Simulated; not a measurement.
Reaction (redistribution): `[CH3][GeH]([CH3])[SiH3]` + `C#CBO` → `OB[SiH3]` + `C#[C][GeH]([CH3])[CH3]`

Program: an electronic-structure code. Geometries: PBE0-D4/def2-TZVP. ΔE: electronic, gas phase. CBS: MP2 limit from def2 TZ/QZ plus the TZ coupled-cluster correction, frozen cores. Functionals use def2-TZVPP. B3LYP here is the variant with VWN-RPA as its local correlation; programs differ in this. For Ge outer-core shells are correlated without core-valence functions, which leaves a few kJ/mol of doubt a bond. Scalar relativity is left out up to krypton. One conformer a species, not always the lowest.

`[CH3][GeH]([CH3])[SiH3]`:

```xyz
14

C    -0.257    0.237    1.899
Ge   -0.491   -0.303    0.028
C     0.805   -1.704   -0.421
Si   -0.220    1.574   -1.418
H    -0.989    0.996    2.177
H    -0.383   -0.625    2.556
H     0.743    0.647    2.051
H    -1.919   -0.870   -0.151
H     0.674   -2.561    0.243
H     0.672   -2.038   -1.450
H     1.823   -1.328   -0.306
H    -0.391    1.181   -2.844
H     1.144    2.152   -1.259
H    -1.211    2.640   -1.105
```

`C#CBO`:

Cartesian coordinates in Å:
```
C 1.306 -1.117 0.594
C 0.321 -0.522 0.229
B -0.933 0.221 -0.231
O -0.876 1.503 -0.650
H 2.173 -1.647 0.917
H -2.003 -0.309 -0.234
H 0.013 1.870 -0.623
```

`OB[SiH3]`:

```xyz
8

O     1.685    0.266    0.671
B     0.804   -0.037   -0.306
Si   -1.181   -0.036    0.108
H     2.603    0.241    0.385
H     1.216   -0.301   -1.408
H    -1.754   -1.382   -0.186
H    -1.877    0.936   -0.784
H    -1.497    0.312    1.520
```

`C#[C][GeH]([CH3])[CH3]`:

```xyz
13

C    -2.839   -0.593   -0.324
C    -1.742   -0.150   -0.092
Ge    0.013    0.522    0.262
C     0.920   -0.731    1.447
C     0.947    0.714   -1.438
H    -3.811   -0.981   -0.527
H    -0.157    1.892    0.946
H     0.363   -0.845    2.377
H     1.923   -0.370    1.680
H     1.000   -1.706    0.966
H     1.028   -0.256   -1.930
H     0.404    1.395   -2.095
H     1.951    1.110   -1.274
```

CCSD(T)/CBS gives +63.8 kJ/mol.

Problem. Another level gave +69.0 kJ/mol. Which?
A. PBE-D4/def2-TZVPP
B. B3LYP/def2-TZVPP
C. ωB97X-V/def2-TZVPP
D. SCS-MP2/def2-TZVPP

Solution. B. B3LYP 69.0, ωB97X-V 61.2, PBE-D4 73.2, SCS-MP2/def2-TZVPP 57.1 kJ/mol.

Largest T1 diagnostic among the species: 0.015.

CCSD(T)/CBS has its own doubt, a few kJ/mol and more with outer-core shells, so smaller differences from it don't rank the levels.

Wall times of runs on species here (7 to 14 atoms): PBE-D4/def2-TZVPP single point (4 runs), 1.6 to 17 s each on 2 threads, plus one NVIDIA H100 GPU for 2 of the runs; wB97X-V/def2-TZVPP single point (4 runs), 5.5 to 14 s each on 2 threads, plus one NVIDIA H100 GPU for 2 of the runs; PBE0-D4/def2-TZVP relaxation (4 runs), 9.5 to 23 s each on 2 threads, plus one NVIDIA H100 GPU for 2 of the runs; PBE0-D4/def2-TZVP vibrational analysis (2 runs), 57 s each on 2 threads. They ran on various AMD EPYC and Arm Neoverse processors. The hosts and some GPUs were shared, so the times are rough. The program was a development build.
